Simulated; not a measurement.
Values are calculated unless marked as measured or tabulated.
Mg, configuration [He] 2s1.5 2p6 3s2 3p0.5 (fractional occupations, a model configuration). Level of theory: non-relativistic Kohn-Sham, PBE, spin-unpolarised, spherical densities, point nucleus (a radial shooting solver on a logarithmic mesh with Libxc functionals).

Unscreened Slater integrals over Kohn-Sham orbitals (eV).

F0(3p,3p): 6.2621
F2(3p,3p): 3.0933
F0(3p,3s): 7.1608
G1(3p,3s): 4.3853
F0(3p,2p): 8.6735
F2(3p,2p): 0.96907
G0(3p,2p): 0.37469
G2(3p,2p): 0.34832
F0(3p,2s): 8.6432
G1(3p,2s): 0.29841
F0(3s,3s): 8.5732
F0(3s,2p): 11.486
G1(3s,2p): 0.66562
F0(3s,2s): 11.456
G0(3s,2s): 0.52040
F0(2p,2p): 37.505
F2(2p,2p): 17.038
F0(2p,2s): 36.488
G1(2p,2s): 21.913
F0(2s,2s): 35.902

Derived for the open shells (J is the average intra-shell exchange parameter used in DFT+U). 3p: J = F2/5 = 0.6187 eV.

Cost: the calculation behind this took 0.1 s of wall time on one thread of Arm Neoverse N1. The host was shared with other jobs, which can slow a run.
